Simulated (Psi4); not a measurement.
C$_{4}$H$_{10}$AlO, charge -1, singlet, at a GFN2-xTB geometry of the parent state (such geometries of metal compounds can be far from the true shape) (a state made from the parent by changing its charge) (a gas-phase anion, which may not be bound at this level); R2SCAN/6-31G** (Psi4).

Input for Psi4:
```
memory 2 GB

molecule mol {
-1 1
Al    0.572585    0.440467    1.395937
C    -0.297541    1.307883    3.030502
H    -1.124978    0.716472    3.431617
H    -0.684547    2.309104    2.823049
H     0.451682    1.402498    3.820996
O     0.024969    0.041128   -0.115768
C    -0.433360   -0.320032   -1.390721
C    -0.733192   -1.816578   -1.426518
C     0.610888    0.057131   -2.438776
H    -1.360187    0.238415   -1.586435
H     0.176753   -2.375996   -1.219961
H    -1.116325   -2.102956   -2.402746
H    -1.471788   -2.063609   -0.667273
H     0.814758    1.124368   -2.389577
H     1.535303   -0.481811   -2.242336
H     0.255200   -0.192001   -3.435292
}

set {
  basis 6-31g**
  reference rks
}

energy('r2scan')
print_variables()
```

It wrote (shortened):

```
   => Loading Basis Set <=

    Name: 6-31G**
    Role: ORBITAL
    Keyword: BASIS

         ---------------------------------------------------------
                                   SCF
               by Justin Turney, Rob Parrish, Andy Simmonett
                          and Daniel G. A. Smith
                              RKS Reference
         ---------------------------------------------------------

  ==> Geometry <==

    Molecular point group: c1
    Full point group: C1

    Geometry (in Angstrom), charge = -1, multiplicity = 1:

       Center              X                  Y                   Z               Mass
    ------------   -----------------  -----------------  -----------------  -----------------
         AL           0.542242415576     0.422194782992     1.344396125599    26.981538530000
         C           -0.327883584424     1.289610782992     2.978961125599    12.000000000000
         H           -1.155320584424     0.698199782992     3.380076125599     1.007825032230
         H           -0.714889584424     2.290831782992     2.771508125599     1.007825032230
         H            0.421339415576     1.384225782992     3.769455125599     1.007825032230
         O           -0.005373584424     0.022855782992    -0.167308874401    15.994914619570
         C           -0.463702584424    -0.338304217008    -1.442261874401    12.000000000000
         C           -0.763534584424    -1.834850217008    -1.478058874401    12.000000000000
         C            0.580545415576     0.038858782992    -2.490316874401    12.000000000000
         H           -1.390529584424     0.220142782992    -1.637975874401     1.007825032230
         H            0.146410415576    -2.394268217008    -1.271501874401     1.007825032230
         H           -1.146667584424    -2.121228217008    -2.454286874401     1.007825032230
         H           -1.502130584424    -2.081881217008    -0.718813874401     1.007825032230
         H            0.784415415576     1.106095782992    -2.441117874401     1.007825032230
         H            1.504960415576    -0.500083217008    -2.293876874401     1.007825032230
         H            0.224857415576    -0.210273217008    -3.486832874401     1.007825032230

  Running in c1 symmetry.

  Rotational constants: A =      0.22377  B =      0.04050  C =      0.03705 [cm^-1]
  Rotational constants: A =   6708.52920  B =   1214.06942  C =   1110.69085 [MHz]
  Nuclear repulsion =  275.899513890600304

  Charge       = -1
  Multiplicity = 1
  Electrons    = 56
  Nalpha       = 28
  Nbeta        = 28

  ==> Algorithm <==

  SCF Algorithm Type is DF.
  DIIS enabled.
  MOM disabled.
  Fractional occupation disabled.
  Guess Type is SAD.
  Energy threshold   = 1.00e-06
  Density threshold  = 1.00e-06
  Integral threshold = 1.00e-12

  ==> Primary Basis <==

  Basis Set: 6-31G**
    Blend: 6-31G**
    Number of shells: 68
    Number of basis functions: 144
    Number of Cartesian functions: 144
    Spherical Harmonics?: false
    Max angular momentum: 2

  ==> DFT Potential <==

   => LibXC <=

    Version 7.1.2
    S. Lehtola, C. Steigemann, M. J. T. Oliveira, and M. A. L. Marques,  SoftwareX 7, 1–5 (2018) (10.1016/j.softx.2017.11.002)

   => Composite Functional: R2SCAN <=

    r2SCAN Meta-GGA XC Functional  (0.1021/acs.jpclett.0c02405)
    J. W. Furness, A. D. Kaplan, J. Ning, J. P. Perdew, J. Sun  J. Phys. Chem. Lett.  11, 8208–8215, 2020

    Deriv               =              1
    GGA                 =           TRUE
    Meta                =           TRUE

    Exchange Hybrid     =          FALSE
    MP2 Hybrid          =          FALSE

   => Exchange Functionals <=

    1.0000   XC_MGGA_X_R2SCAN

   => Correlation Functionals <=

    1.0000   XC_MGGA_C_R2SCAN

   => LibXC Density Thresholds  <==

    XC_MGGA_C_R2SCAN:  1.00E-15
    XC_MGGA_X_R2SCAN:  1.00E-11

   => Molecular Quadrature <=

    Radial Scheme          =       TREUTLER
    Pruning Scheme         =           NONE
    Nuclear Scheme         =       TREUTLER

    Blocking Scheme        =         OCTREE
    BS radius alpha        =              1
    Pruning alpha          =              1
    Radial Points          =             75
    Spherical Points       =            302
    Total Points           =         342306
    Total Blocks           =           2578
    Max Points             =            256
    Max Functions          =            137
    Weights Tolerance      =       1.00E-15

   => Loading Basis Set <=

    Name: (6-31G** AUX)
    Role: JKFIT
    Keyword: DF_BASIS_SCF

  ==> Integral Setup <==

  SCF_SUBTYPE=INCORE selected. In-core MEM_DF algorithm will be used.
  Using in-core AOs.

  ==> MemDFJK: Density-Fitted J/K Matrices <==

    J tasked:                   Yes
    K tasked:                    No
    wK tasked:                   No
    Algorithm:                 Core
    Schwarz Cutoff:           1E-12
    Mask sparsity (%):      13.8214
    Fitting Condition:        1E-10

   => Auxiliary Basis Set <=

  Basis Set: (6-31G** AUX)
    Blend: CC-PVDZ-JKFIT
    Number of shells: 246
    Number of basis functions: 785
    Number of Cartesian functions: 785
    Spherical Harmonics?: false
    Max angular momentum: 3

  Minimum eigenvalue in the overlap matrix is 4.0006159805E-03.
  Reciprocal condition number of the overlap matrix is 5.4425832242E-04.
    Using symmetric orthogonalization.

  ==> Pre-Iterations <==

  SCF Guess: Superposition of Atomic Densities via on-the-fly atomic UHF (no occupation information).

   -------------------------
    Irrep   Nso     Nmo
   -------------------------
     A        144     144
   -------------------------
    Total     144     144
   -------------------------

  ==> Iterations <==

                           Total Energy        Delta E     RMS |[F,P]|

   @DF-RKS iter SAD:  -474.94529926161061   -4.74945e+02   0.00000e+00
   @DF-RKS iter   1:  -475.10617096991422   -1.60872e-01   8.68942e-03 DIIS/ADIIS
   @DF-RKS iter   2:  -472.83170162999272    2.27447e+00   1.60458e-02 DIIS/ADIIS
   @DF-RKS iter   3:  -475.71351595352621   -2.88181e+00   4.58374e-03 DIIS/ADIIS
   @DF-RKS iter   4:  -475.90371004218821   -1.90194e-01   1.31629e-03 DIIS/ADIIS
   @DF-RKS iter   5:  -475.91929801346868   -1.55880e-02   3.92968e-04 DIIS/ADIIS
   @DF-RKS iter   6:  -475.92109639321251   -1.79838e-03   1.18772e-04 DIIS/ADIIS
   @DF-RKS iter   7:  -475.92124704805371   -1.50655e-04   2.43239e-05 DIIS
   @DF-RKS iter   8:  -475.92125410050488   -7.05245e-06   9.09821e-06 DIIS
   @DF-RKS iter   9:  -475.92125539835416   -1.29785e-06   3.78370e-06 DIIS
   @DF-RKS iter  10:  -475.92125573732244   -3.38968e-07   8.54238e-07 DIIS
  Energy and wave function converged.

  ==> Post-Iterations <==

   Electrons on quadrature grid:
      Ntotal   =   56.0000454291 ; deviation = 4.543e-05

    Orbital Energies [Eh]
    ---------------------

    Doubly Occupied:

[...]
      28A      0.097864

    Virtual:

[...]
    Final Occupation by Irrep:
              A
    DOCC [    28 ]
    NA   [    28 ]
    NB   [    28 ]

  @DF-RKS Final Energy:  -475.92125573732244

   => Energetics <=

    Nuclear Repulsion Energy =            275.8995138906003035
    One-Electron Energy =               -1210.0446917171839232
    Two-Electron Energy =                 511.0039953375153345
    DFT Exchange-Correlation Energy =     -52.7800732482540838
    Empirical Dispersion Energy =           0.0000000000000000
    VV10 Nonlocal Energy =                  0.0000000000000000
    Total Energy =                       -475.9212557373224399

Computation Completed

Properties will be evaluated at   0.000000,   0.000000,   0.000000 [a0]

Properties computed using the SCF density matrix

 Multipole Moments:

 ------------------------------------------------------------------------------------
     Multipole            Electronic (a.u.)      Nuclear  (a.u.)        Total (a.u.)
 ------------------------------------------------------------------------------------

 L = 1.  Multiply by 2.5417464519 to convert [e a0] to [Debye]
 Dipole X            :          1.1601295           -3.1536584           -1.9935289
 Dipole Y            :          1.3094494           -1.8991161           -0.5896667
 Dipole Z            :          2.5674753           -5.3568956           -2.7894203
 Magnitude           :                                                    3.4788978

 ------------------------------------------------------------------------------------

  Variable Map:
  ----------------------------------------------------------------------------
[...]
  Array Variable Map:
  ----------------------------------------------------------------------------
[...]
[...]
```
